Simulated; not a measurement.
Consider the redistribution: `[CH3][Ga]([CH3])[SiH3]` + `[F][Nb](=[S])([Cl])[Cl]` → `[CH3][Ga]([SiH3])[Cl]` + `[CH3][Nb]([F])(=[S])[Cl]`.

Calculated with an electronic-structure code (gas phase, PBE0-D4/def2-TZVP geometries, no zero-point term in ΔE). CBS: MP2 limit from def2 TZ/QZ plus the TZ coupled-cluster correction, frozen cores. Functionals use def2-TZVPP. def2 core potentials past Kr. For Ga, Nb outer-core shells are correlated without core-valence functions, which leaves a few kJ/mol of doubt a bond. Scalar relativity is left out up to krypton.

| level | ΔE (kJ/mol) | difference from CCSD(T)/CBS |
| --- | --- | --- |
| r2SCAN-D4 | 11.5 | 1.8 |
| ωB97X-V | 6.2 | -3.5 |
| PBE-QIDH | 12.8 | 3.1 |
| PBE | 14.7 | 5.0 |
| BLYP | 12.7 | 3.0 |
| PBE0 | 9.5 | -0.2 |
| BHLYP | 1.9 | -7.8 |
| CAM-B3LYP | 7.5 | -2.2 |
| RPA@PBE/def2-TZVPP | 13.6 | 3.9 |
| CCSD/CBS(def2) | 3.6 | -6.1 |
| CCSD(T)/CBS | 9.7 | 0 |

Largest T1 diagnostic among the species: 0.023, so the coupled-cluster value is less sure than usual.

In def2-TZVPP, CCSD(T) changes the Hartree–Fock value by +21.9 kJ/mol (the triples alone add +6.1 kJ/mol) and MP2 changes it by +34.5 kJ/mol. Leaving LDA and LC-ωPBE aside and taking each functional with its dispersion term where it has one, the values, not all of them listed here, spread over 13.3 kJ/mol, from BHLYP-D4 to revPBE-D4. From BLYP to BHLYP (50 % exact exchange), in def2-TZVPP and without D4, ΔE moves by −10.8 kJ/mol.

CCSD(T)/CBS has its own doubt, a few kJ/mol and more with outer-core shells, so smaller differences from it don't rank the levels.

Wall times of runs on species here (5 to 13 atoms): revPBE-D4/def2-TZVPP single point (4 runs), 1.6 to 2.9 s each; PBE0-D4/def2-TZVPP single point (4 runs), 2.9 to 4.6 s each; wB97X-V/def2-TZVPP single point (4 runs), 6 to 12 s each; CCSD(T)/def2-TZVPP single point (4 runs), 52 s to 5.3 min each. They ran on 4 threads of Arm Neoverse V1 or Intel Xeon Platinum 8581C. The hosts were shared, so the times are rough. The program was a development build.
